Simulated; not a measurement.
C3H9BO can be A, `BC(O)CC`, or B, `BOC(C)C`.

Program: an electronic-structure code. Geometries: PBE0-D4/def2-TZVP. ΔE: electronic, gas phase. CBS: MP2 limit from def2 TZ/QZ plus the TZ coupled-cluster correction, frozen cores. Functionals use def2-TZVPP. B3LYP here is the variant with VWN-RPA as its local correlation; programs differ in this. One conformer a species, not always the lowest. Close contacts that the SMILES don't draw, and that count in the energies: O···B 1.67 Å in `BC(O)CC`.

Problem. Which is lower in electronic energy at CCSD(T)/CBS, and by how much? (Best estimate.)

Solution. Computed: B, by 160.3 kJ/mol.

Problem. Give E(B) − E(A) in kJ/mol with CCSD/def2-TZVPP, B3LYP, r2SCAN-D4, HF/def2-TZVPP, ωB97M-V, CCSD(T)/def2-TZVPP, PBE-D4. (An estimate is asked.)

Solution. Computed: CCSD/def2-TZVPP -163.8, B3LYP -166.9, r2SCAN-D4 -154.9, HF/def2-TZVPP -192.2, ωB97M-V -156.5, CCSD(T)/def2-TZVPP -159.8, PBE-D4 -146.4. None reverses the order clearly.

Largest T1 diagnostic: 0.012.

From PBE to PBE0 (25 % exact exchange), in def2-TZVPP and without D4, E(B) − E(A) moves by −5.0 kJ/mol. In def2-TZVPP, CCSD(T) changes the Hartree–Fock value by +32.4 kJ/mol (the triples alone add +3.9 kJ/mol) and MP2 changes it by +34.4 kJ/mol.

Wall-clock times of runs on species here (14 atoms): PBE-D4/def2-TZVPP single point (2 runs), 2.3 to 3 s each; CCSD(T)/def2-TZVPP single point (2 runs), 3.6 to 4.6 min each. They ran on 4 threads of Arm Neoverse V1 (where recorded). Some hosts were shared with other jobs. The program was a development build.
